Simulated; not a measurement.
Reactions of `[SiH3][Si]1(Cl)CN1`.

Gas-phase electronic energies from the program, PBE0-D4/def2-TZVP geometries. CBS: MP2 limit from def2 TZ/QZ plus the TZ coupled-cluster correction, frozen cores. DFT in def2-TZVPP. def2 core potentials past Kr. For In, Mg outer-core shells are correlated without core-valence functions, which leaves a few kJ/mol of doubt a bond. Scalar relativity is left out up to krypton. One conformer a species, not always the lowest.

```
                                                                             reaction  HF/CBS(def2) (kcal/mol)  r2SCAN-D4 (kcal/mol)  PBE-D4 (kcal/mol)  PBE0-D4 (kcal/mol)  CCSD(T)/CBS(def2) (kcal/mol)
                        `[SiH3][Si]1(Cl)CN1` + `CNCN` → `C[Si]1(Cl)CN1` + `NCN[SiH3]`                    -30.7                 -26.5              -22.4               -24.5                         -27.7
      `[SiH3][Si]1(Cl)CN1` + `C[O][Zn][NH2]` → `[NH2][Zn][O][SiH3]` + `C[Si]1(Cl)CN1`                    -57.1                 -50.1              -43.9               -47.6                         -52.7
   `[SiH3][Si]1(Cl)CN1` + `FC[SiH2][SiH3]` → `FC([SiH3])[SiH2][SiH3]` + `Cl[SiH]1CN1`                      4.8                   5.9                7.4                 7.0                           4.9
              `[SiH3][Si]1(Cl)CN1` + `CC(F)=C=N` → `N=C=C(F)[SiH3]` + `C[Si]1(Cl)CN1`                     -9.5                  -7.8               -5.0                -5.8                          -8.1
             `[SiH3][Si]1(Cl)CN1` + `C[SiH](O)S` → `C[SiH](S)O[SiH3]` + `Cl[SiH]1CN1`                    -29.8                 -20.8              -16.1               -18.4                         -22.8
`[SiH3][Si]1(Cl)CN1` + `[OH][Mg][O][SiH3]` → `[SiH3][O][Mg][O][SiH3]` + `Cl[SiH]1CN1`                    -35.1                 -25.3              -20.3               -22.6                         -27.8
                 `[SiH3][Si]1(Cl)CN1` + `C=C(S)Cl` → `C=C(Cl)S[SiH3]` + `Cl[SiH]1CN1`                    -12.5                 -10.3               -8.3                -9.4                         -11.3
                  `[SiH3][Si]1(Cl)CN1` + `OC(F)Cl` → `FC([SiH3])Cl` + `O[Si]1(Cl)CN1`                    -27.9                 -22.4              -18.3               -20.1                         -25.8
      `[SiH3][Si]1(Cl)CN1` + `[Cl][InH][Cl]` → `[SiH3][In]([Cl])[Cl]` + `Cl[SiH]1CN1`                     -9.6                  -8.0               -7.3                -7.6                          -9.0
```

Largest T1 diagnostic: 0.016, for `C[O][Zn][NH2]`.

Wall times of runs on species here (4 to 14 atoms): PBE-D4/def2-TZVPP single point (22 runs), 0.8 to 4.2 s each on 2 to 4 threads, plus one NVIDIA H100 GPU for one of the runs; r2SCAN-D4/def2-TZVPP single point (22 runs), 1.2 to 8.5 s each on 2 to 4 threads, plus one NVIDIA H100 GPU for one of the runs; PBE0-D4/def2-TZVP relaxation (22 runs), 9 s to 6.5 min each on 2 to 4 threads, plus one NVIDIA H100 GPU for one of the runs; PBE0-D4/def2-TZVP vibrational analysis (15 runs), 38 s to 2.9 min each on 2 to 4 threads. They ran on various AMD EPYC, Arm Neoverse and Intel Xeon processors (where recorded). Some hosts and some GPUs were shared, and the program was a development build.
